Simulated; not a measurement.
Values are calculated unless marked as measured or tabulated.
Species: Dy III. Configuration: [Kr] 4d10 4f10 5s2 5p5 6p1 (not the ground configuration). Level of theory: scalar-relativistic Kohn-Sham, PBE, spin-polarised, spherical densities, finite nucleus; open shells are filled with parallel spins first (spin-orbit coupling, left out, can overturn this in heavy ions); Fermi nuclear charge, rms radius 5.2218 fm (a radial shooting solver on a logarithmic mesh with Libxc functionals).

Normalised radial functions P(r) = r R(r), r in bohr:

```
   r/bohr * 5p down (the largest magnitude, 0.926, reaches the edge; | marks zero)
 0.001214                             *
 0.001645                             *
 0.002247                             *
 0.003046                             *
 0.004128                             *
 0.005639                             |*
 0.007642                             |*
  0.01044                             | *
  0.01415                             | *
  0.01933                             |   *
   0.0262                             |    *
  0.03579                             |     *
  0.04851                             |     *
  0.06574                             |    *
  0.08981                             *
   0.1217                       *     |
   0.1663                    *        |
   0.2254                        *    |
   0.3079                             |    *
   0.4172                             |             *
     0.57                             |       *
   0.7725                     *       |
    1.047     *                       |
     1.43  *                          |
    1.939          *                  |
    2.648                    *        |
    3.589                           * |
    4.903                             *
    6.645                             *
    9.079                             *
     12.3                             *
```

5p down: eigenvalue -43.842 eV, 3 radial nodes at r = 0.0911, 0.267, 0.674 bohr, <r> = 1.51 bohr, 90 % of the charge inside 2.21 bohr.

Cost: the run behind this took 0.42 s on one thread (processor not recorded).
